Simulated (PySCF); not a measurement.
Magnetic shielding above rings: a mixed set.

Probes without a nucleus sit at each ring's centroid and 1 Å off its mean plane on both sides; NICS is minus the shielding there, NICSzz its component along the normal. Level: GIAO PBE0/pcSseg-1 (PySCF, non-relativistic, gas phase) on the GFN2-xTB geometries, one conformer each. Atom numbers follow the mapped SMILES.

Question: Order these rings by mean NICS(1)zz, lowest (most negative) first (ppm).
A. ring P5–C6–C7–C8 in `[CH3:1][CH2:2][CH2:3][CH2:4][P:5]1[CH2:6][CH2:7][CH2:8]1`
B. ring C2–O3–C4 in `[CH3:1][C@@H:2]1[O:3][C@H:4]1[CH3:5]`
C. ring Si3–C5–C6–C7 in `[CH2:1]=[CH:2][Si:3]1([PH2:4])[CH2:5][CH2:6][CH2:7]1`
D. ring C2–C3–C4–O8–C9 in `[CH3:1][c:2]1[cH:3][c:4]([C:5](=[O:6])[F:7])[o:8][c:9]1[CH3:10]`
E. ring C4–N5–N6–N7–C9 in `[CH3:1][C:2](=[O:3])[c:4]1[n:5][n:6][n:7]([CH3:8])[c:9]1[CH3:10]`
F. ring C5–C6–C7–C8 in `[CH2:1]=[P:2]([CH3:3])([CH3:4])[CH:5]1[CH2:6][CH2:7][CH2:8]1`
G. ring C7–C8–C9 in `[CH3:1][CH:2]([CH3:3])[P@:4](=[O:5])([OH:6])[CH:7]1[CH2:8][CH2:9]1`

Answer: E (-29.7), G (-24.6), D (-22.9), B (-21.1), F (3.2), C (5.4), A (7.9).

```json
{"SMILES": "CC(=O)c1nnn(C)c1C", "ring": "5-membered ring with 3 N; formal bonds all aromatic", "NICS(0)": "-11.9", "NICS(1)": "-12.6", "NICS(1)zz": "-29.7", "HOMA": "0.92", "rms pucker (Å)": "0.00", "ring atoms with four or more neighbours": "0"}
{"SMILES": "CC(C)[P@](=O)(O)C1CC1", "ring": "3-membered carbocycle; formal bonds all single", "NICS(0)": "-44.4", "NICS(1)": "-9.0", "NICS(1)zz": "-24.6", "HOMA": "–", "rms pucker (Å)": "0.00", "ring atoms with four or more neighbours": "3"}
{"SMILES": "Cc1cc(C(=O)F)oc1C", "ring": "5-membered ring with O; formal bonds all aromatic", "NICS(0)": "-10.8", "NICS(1)": "-10.0", "NICS(1)zz": "-22.9", "HOMA": "0.55", "rms pucker (Å)": "0.00", "ring atoms with four or more neighbours": "0"}
{"SMILES": "C[C@@H]1O[C@H]1C", "ring": "3-membered ring with O; formal bonds all single", "NICS(0)": "-47.3", "NICS(1)": "-6.4", "NICS(1)zz": "-21.1", "HOMA": "–", "rms pucker (Å)": "0.00", "ring atoms with four or more neighbours": "2"}
{"SMILES": "C=P(C)(C)C1CCC1", "ring": "4-membered carbocycle; formal bonds all single", "NICS(0)": "0.3", "NICS(1)": "-0.4", "NICS(1)zz": "3.2", "HOMA": "–", "rms pucker (Å)": "0.07", "ring atoms with four or more neighbours": "4"}
{"SMILES": "C=C[Si]1(P)CCC1", "ring": "4-membered ring with Si; formal bonds all single", "NICS(0)": "2.0", "NICS(1)": "0.1", "NICS(1)zz": "5.4", "HOMA": "–", "rms pucker (Å)": "0.08", "ring atoms with four or more neighbours": "4"}
{"SMILES": "CCCCP1CCC1", "ring": "4-membered ring with P; formal bonds all single", "NICS(0)": "3.8", "NICS(1)": "1.0", "NICS(1)zz": "7.9", "HOMA": "–", "rms pucker (Å)": "0.08", "ring atoms with four or more neighbours": "3"}
```

NICS(0) gives another order. The isotropic NICS(1) gives another order. HOMA uses Krygowski's 1993 parameters; it is left out where a ring has a four-coordinate atom, a triple bond, no multiple bond or a kind of bond without parameters. NICS(1) and NICS(1)zz are means over the two faces.

Cost: 7 timed runs behind this (PBE0/pcSseg-1 NMR shielding; inputs of 13 to 23 atoms) took 18 s to 2.3 min of wall time each (median 72 s), on one thread of Arm Neoverse N1 or Intel Xeon 6975P-C (where recorded). Some hosts were shared with other jobs, which can slow a run.
